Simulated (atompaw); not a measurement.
# Logarithmic derivatives: americium, PAW (atompaw)

americium (Am), PAW, made with atompaw 4.2.0.5 (PBE, scalar-relativistic). Core [Xe] 4f14 5d10 6s2, reference 5f7 6p6 6d0 7s1.75 7p0.25. Waves: 7s (bound): rc 2.60 bohr; 7s channel at 0.75 Ry: rc 2.60 bohr; 6p (bound): rc 2.10 bohr; 7p (bound): rc 3.00 bohr; 6d (bound, empty): rc 3.00 bohr; 6d channel at 1.4 Ry: rc 2.40 bohr; 5f (bound): rc 3.00 bohr; 5f channel at 3.95 Ry: rc 1.45 bohr. Local part: bessel scheme, radius 2.00 bohr. Core correction: smooth core density matched at 2.90 bohr. Augmentation charge: sinc compensation charge, radius 2.55 bohr; PAW radius 3.00 bohr; waves and projectors: custom polynom2 7 10 vanderbiltortho.

The phase is arctan(r·u′/u) with u = r·R(r), unwrapped; energies in Ry, scanned from -4 to 5 Ry. A pole is an energy at which the radial function vanishes at the test radius. The pseudo phase is shifted by a multiple of π to meet the all-electron one at the reference energy, and phase errors are pseudo minus all-electron; the curves can meet again beyond the range given. Levels narrower than the energy grid can be missing from the lists of poles.

```json
{"channel": "s", "radius (bohr)": "3.01", "reference energy (Ry)": "-0.30", "poles, all-electron": "-3.73, 2.28", "poles, pseudo": "-3.27, 2.28", "unbroken range about the reference energy with phases within 0.05 rad": "-3.2 to 4.2", "phase error 1 Ry above the reference energy (rad)": "-0.000"}
{"channel": "p", "radius (bohr)": "3.01", "reference energy (Ry)": "-0.08", "poles, all-electron": "-1.51, 4.11", "poles, pseudo": "-1.52, 1.09", "unbroken range about the reference energy with phases within 0.05 rad": "-1.8 to 0.4", "phase error 1 Ry above the reference energy (rad)": "-1.807"}
{"channel": "d", "radius (bohr)": "3.01", "reference energy (Ry)": "-0.11", "poles, all-electron": "0.91", "poles, pseudo": "-0.39, 0.92", "unbroken range about the reference energy with phases within 0.05 rad": "-0.3 to 2.6", "phase error 1 Ry above the reference energy (rad)": "+0.002"}
{"channel": "f", "radius (bohr)": "3.01", "reference energy (Ry)": "-0.22", "poles, all-electron": "-0.13, 3.92", "poles, pseudo": "-0.11, 3.92", "unbroken range about the reference energy with phases within 0.05 rad": "-0.2 to -0.1", "phase error 1 Ry above the reference energy (rad)": "+0.169"}
```

Note: ghost states, extra bound levels that the all-electron valence spectrum of the same l lacks: s at -44.9 eV, d at -5.5 eV. A true bound ghost makes a file unfit for plane-wave use.

Phases in the p channel:

```
E (Ry)  all-electron  pseudo
 -4.00         1.381   1.366
 -3.52         1.361   1.345
 -3.04         1.331   1.313
 -2.56         1.273   1.251
 -2.08         1.030   0.996
 -1.60        -1.490  -1.492
 -1.12        -1.717  -1.724
 -0.64        -1.804  -1.809
 -0.16        -1.895  -1.895
  0.32        -2.045  -2.070
  0.80        -2.409  -3.786
  1.28        -3.429  -4.853
  1.76        -4.200  -5.052
  2.24        -4.455  -5.247
  2.72        -4.569  -5.562
  3.20        -4.635  -6.123
  3.68        -4.680  -6.773
  4.16        -4.715  -7.174
  4.64        -4.747  -7.383
```

The phases are scanned on a grid, which can step over a narrow ghost, so a range of agreement may be shorter than given.

Run time: the atompaw run behind this took 14 s of wall time on one thread (processor not recorded).
